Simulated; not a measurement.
The einsteinium ion Es5+, configuration [Rn] 5f7 7s1 (not the ground configuration).

All-electron calculation, scalar-relativistic Kohn-Sham, PBE, spin-polarised, spherical densities, finite nucleus; open shells are filled with parallel spins first (spin-orbit coupling, left out, can overturn this in heavy ions); Fermi nuclear charge, rms radius 5.85 fm (estimated from 0.836 A^(1/3) + 0.57 fm). Program: a radial shooting solver on a logarithmic mesh with Libxc functionals.

Energy parts (hartree):
part                       energy
total                 -33788.5041
kinetic                41062.2071
electron-nucleus      -86497.1222
Hartree                12183.6742
exchange-correlation    -537.2631

Orbitals (lengths in bohr, moments of r in powers of bohr; <r^-3> diverges for s and p1/2; r(max) is where P^2 peaks):
orbital  occ.  eigenvalue (hartree)       <r^4>    r(max)      <r^2>  <r^-3>
1s up       1             -5110.488   1.312e-07  0.007065  0.0002114       -
1s down     1             -5110.488   1.312e-07  0.007065  0.0002114       -
2s up       1             -985.8157  0.00001729   0.04297   0.003125       -
2s down     1             -985.8138  0.00001729   0.04297   0.003125       -
2p up       3             -796.7391  0.00001707   0.03757   0.002917   65320
2p down     3             -796.7372  0.00001707   0.03757   0.002917   65320
3s up       1             -256.7916   0.0006078    0.1223    0.02005       -
3s down     1             -256.7489   0.0006076    0.1223    0.02005       -
3p up       3             -205.1752   0.0007703    0.1269    0.02219   16310
3p down     3             -205.1298   0.0007702    0.1269    0.02219   16320
3d up       5             -165.2937   0.0006016    0.1042    0.01861    1685
3d down     5             -165.2578   0.0006014    0.1042    0.01860    1686
4s up       1             -70.22366     0.01182    0.2712    0.09104       -
4s down     1             -70.19656     0.01182    0.2713    0.09106       -
4p up       3             -53.40525     0.01709    0.2935     0.1085    4462
4p down     3             -53.38274     0.01708    0.2936     0.1085    4460
4d up       5             -38.21712     0.02103    0.2960     0.1174   426.3
4d down     5             -38.19169     0.02099    0.2960     0.1174   426.1
4f up       7             -22.77174     0.02161    0.2534     0.1116   98.10
4f down     7             -22.73094     0.02151    0.2536     0.1115   98.08
5s up       1             -18.28273      0.1934    0.5533     0.3727       -
5s down     1             -18.15320      0.1913    0.5523     0.3707       -
5p up       3             -12.90143      0.3232    0.6185     0.4780    1146
5p down     3             -12.73708      0.3199    0.6170     0.4753    1158
5d up       5              -7.69799      0.5981    0.6887     0.6357   93.15
5d down     5              -7.50908      0.5965    0.6863     0.6335   94.13
6s up       1              -4.67960       3.701     1.133      1.628       -
6s down     1              -4.52229       3.847     1.139      1.658       -
6p up       3              -3.24339       7.807     1.337      2.346   226.6
6p down     3              -3.12616       8.180     1.349      2.401   216.4
5f up       7              -2.85570       2.248    0.8203      1.140   13.12
5f down     0              -2.66846       2.429    0.8183      1.174   12.97
7s up       1              -1.73621       66.51     2.392      6.994       -
7s down     0              -1.66739       67.98     2.420      7.079       -

The highest occupied level is 7s up at -47.245 eV. The configuration is held as typed, so some empty levels lie below it. The electron density at the nucleus is 1.256e+07 e/bohr^3 (large components only). The density falls to 0.001 e/bohr^3 at r = 3.64 bohr. The spin density at the nucleus is 765.0 e/bohr^3 (1s 2.5, 2s -4.8, 3s -39.7, 4s 37.5, 5s -132.5, 6s 109.7, 7s 792.3). Summed over all electrons, <r^2> = 46.41 bohr^2, which gives a Langevin (diamagnetic) susceptibility term of -36.8 x 10^-6 cm^3/mol.

The calculation behind this took 0.44 s of wall time on one thread (processor not recorded).
